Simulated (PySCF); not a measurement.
C₆H₈ClF.
SMILES with atom numbers: `[CH3:1][C:2](/[CH:3]=[CH:4]/[F:5])=[CH:6]\[CH2:7][Cl:8]` (hydrogens: H9, H10, H11 on C1; H12 on C3; H13 on C4; H14 on C6; H15, H16 on C7)

Structure used (GFN2-xTB), in Å, numbered top down from 1:
```
atom  x, y, z in Å
C1    -0.0464   -1.2932    0.4785
C2     0.1088    0.1398    0.0710
C3     1.3127    0.8340    0.4914
C4     2.2890    0.3007    1.2161
F5     3.3680    1.0222    1.5593
C6    -0.7971    0.8093   -0.6574
C7    -2.0785    0.2648   -1.1725
Cl8   -1.7815   -0.7679   -2.6300
H9     0.8110   -1.8675    0.1328
H10   -0.9407   -1.7344    0.0533
H11   -0.0948   -1.3738    1.5635
H12    1.4122    1.8661    0.1851
H13    2.3476   -0.7063    1.5993
H14   -0.5832    1.8296   -0.9439
H15   -2.5908   -0.3738   -0.4545
H16   -2.7438    1.0594   -1.5034
```

Computed with TDDFT CAM-B3LYP/def2-SVPD, vertical, gas phase, core orbitals frozen in the response in PySCF.

Ground-to-excited transition dipoles (e·a0, same axes as the geometry; the sign carries no meaning), for the states with f of 0.002 or more among the lowest 7:

| state | E (hartree) | μx | μy | μz |
| --- | --- | --- | --- | --- |
| S1 | 0.1967 | 1.804 | -0.157 | 1.373 |
| S2 | 0.2356 | -0.123 | 0.116 | -0.100 |
| S3 | 0.2372 | 0.323 | 0.004 | 0.189 |
| S4 | 0.2402 | -0.153 | 0.004 | 0.021 |
| S5 | 0.2508 | -0.073 | 0.089 | 0.252 |
| S6 | 0.2597 | -0.372 | 0.131 | -0.256 |
| S7 | 0.2639 | 0.015 | 0.058 | -0.096 |

Work out the oscillator strengths.

f = (2/3) ΔE |μ|² with ΔE in hartree (27.2114 eV).

```
state  |μ|² (au)  |μ| (D)      f
   S1      5.165     5.78  0.677
   S2      0.038     0.50  0.006
   S3      0.140     0.95  0.022
   S4      0.024     0.39  0.004
   S5      0.077     0.70  0.013
   S6      0.221     1.20  0.038
   S7      0.013     0.29  0.002
```

Which bond between heavy atoms lies closest to the direction of the S1 transition dipole?

C3–C4, at 20° from it; next C2–C6 at 26°.

What angle do the transition dipoles of S1 and S3 make?

|cos θ| = |μa·μb| / (|μa| |μb|) = 0.99, so θ ≈ 8° (taken between 0 and 90°, since the signs are arbitrary).

How is the summed strength of these states shared among x, y and z?

(2/3) Σ ΔE μα² gives 0.474 for x, 0.010 for y and 0.278 for z, 0.763 in all.

What peak molar absorption coefficient would the strongest computed level give as a lone Gaussian band 0.5 eV wide at half height?

ε(max) = 2.175×10⁸ f / FWHM, with the width in cm⁻¹. S1: 2.175×10⁸ × 0.6772 / 4033 ≈ 37000 L mol⁻¹ cm⁻¹.

The run took 2.0 min of wall time on an Intel Xeon at 2.70 GHz with one thread, shared host, and the process peaked at 1.1 GiB of memory.

One conformer stands for the species.
